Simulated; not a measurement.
A nudged elastic band was laid between two geometries of AlAsBFH6Si (11 atoms, charge 0, multiplicity 1).

These are results of RKS PBE0-D4/def2-SVP, not measurements.

| Item | Value |
| --- | --- |
| movable images | 9 |
| climbing image | yes |
| spring | 5.0 eV/Å² |
| optimiser | quadratic models (default) |
| start path | IDPP |
| force threshold | 0.05 eV/Å |
| iteration limit | 52 |
| end points | relaxed |

First end point:

```xyz
11
Properties=species:S:1:pos:R:3
F -1.695 -1.956 0.335
B -0.778 -0.998 0.463
Si 1.137 -1.556 0.951
Al -1.254 1.070 0.055
As -0.817 1.993 -2.162
H 1.793 -0.462 1.739
H 1.912 -1.689 -0.329
H 1.255 -2.839 1.712
H -1.872 2.058 1.146
H -0.059 3.172 -1.559
H 0.444 1.150 -2.332
```

Last end point:

```xyz
11
Properties=species:S:1:pos:R:3
F -1.716 -1.730 0.444
B -0.695 -0.883 0.559
Si 1.142 -1.626 1.088
Al -0.943 1.215 0.101
As 0.198 2.126 -1.855
H 1.791 -0.683 2.058
H 1.999 -1.624 -0.146
H 1.147 -3.004 1.673
H -1.644 2.260 1.084
H -1.022 2.951 -2.252
H -0.191 0.942 -2.734
```

Task: What changes between the two ends?

Result: No bond is made or broken. The height of As5 over the plane of its neighbours goes from 0.95 to -0.93 Å.

Task: Give the energies along the band, and the barrier.

Result: The forces met the threshold. The highest image is number 5 of 0 to 10, 11.2 kcal/mol above the first end and 11.3 kcal/mol above the last; the last end lies 0.1 kcal/mol below the first. A vibrational analysis at the climbing image gives one clearly imaginary mode, 369i cm⁻¹: a first-order saddle point.

```csv
image,path coordinate (Å),energy (kcal/mol),height of As5 over the plane of its neighbours (Å)
0,0.00,0.0,0.95
1,0.61,0.0,0.95
2,1.22,0.2,0.95
3,1.83,0.5,0.93
4,2.44,3.9,0.67
5,3.05,11.2,0.03
6,3.66,3.8,-0.63
7,4.26,0.5,-0.91
8,4.87,0.1,-0.92
9,5.47,-0.1,-0.93
10,6.08,-0.1,-0.93
```

Task: What is the geometry of the highest image?

Result: 
```xyz
11
Properties=species:S:1:pos:R:3
F -1.881 -1.718 1.222
B -0.916 -0.908 0.801
Si 1.019 -1.576 0.754
Al -1.392 1.115 0.213
As -0.021 1.795 -1.517
H 1.770 -0.842 1.827
H 1.644 -1.189 -0.553
H 1.204 -3.047 0.963
H -2.464 2.201 0.649
H -0.002 3.105 -2.237
H 1.105 1.008 -2.102
```

Task: What are the harmonic wavenumbers there?

Result: 369i, 33, 61, 84, 134, 220, 247, 318, 340, 388, 423, 471, 520, 561, 591, 766, 884, 922, 930, 959, 1280, 1938, 2198, 2207, 2220, 2351, 2379 cm⁻¹.

The run took 10 min on 2 threads of Intel(R) Xeon(R) 6975P-C (Granite Rapids) (shared host), peak memory 0.36 GiB.
